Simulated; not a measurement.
The nuclear charge of the francium ion Fr+ is varied continuously with 86 electrons held in [Rn]. Method: Dirac Kohn-Sham, PBE, spin-unpolarised, spherical densities, point nucleus; computed with a radial shooting solver on a logarithmic mesh with Libxc functionals. By the Hellmann-Feynman theorem dE/dZ = E(electron-nucleus)/Z, the electronic potential at the nucleus.

[
 {"Z": "86.5", "E (hartree)": "-23973.2555", "E(electron-nucleus)/Z (hartree)": "-707.254", "HOMO": "6p3/2", "e(HOMO) (eV)": "-11.269", "<r> HOMO (bohr)": "2.445"},
 {"Z": "86.75", "E (hartree)": "-24150.4991", "E(electron-nucleus)/Z (hartree)": "-710.697", "HOMO": "6p3/2", "e(HOMO) (eV)": "-13.671", "<r> HOMO (bohr)": "2.381"},
 {"Z": "87", "E (hartree)": "-24328.6049", "E(electron-nucleus)/Z (hartree)": "-714.150", "HOMO": "6p3/2", "e(HOMO) (eV)": "-16.174", "<r> HOMO (bohr)": "2.323"},
 {"Z": "87.25", "E (hartree)": "-24507.5752", "E(electron-nucleus)/Z (hartree)": "-717.614", "HOMO": "6p3/2", "e(HOMO) (eV)": "-18.770", "<r> HOMO (bohr)": "2.270"},
 {"Z": "87.5", "E (hartree)": "-24687.4130", "E(electron-nucleus)/Z (hartree)": "-721.089", "HOMO": "6p3/2", "e(HOMO) (eV)": "-21.458", "<r> HOMO (bohr)": "2.220"},
 {"Z": "87.75", "E (hartree)": "-24868.1208", "E(electron-nucleus)/Z (hartree)": "-724.575", "HOMO": "6p3/2", "e(HOMO) (eV)": "-24.233", "<r> HOMO (bohr)": "2.175"},
 {"Z": "88", "E (hartree)": "-25049.7016", "E(electron-nucleus)/Z (hartree)": "-728.073", "HOMO": "6p3/2", "e(HOMO) (eV)": "-27.092", "<r> HOMO (bohr)": "2.132"}
]

The central difference of E at Z = 87 is -714.152 hartree, to compare with the third column; the second derivative is -13.8 hartree.

Time and hardware: 7 timed runs behind this took 0.18 to 0.19 s of wall time each (median 0.18 s), on one thread (processor not recorded).
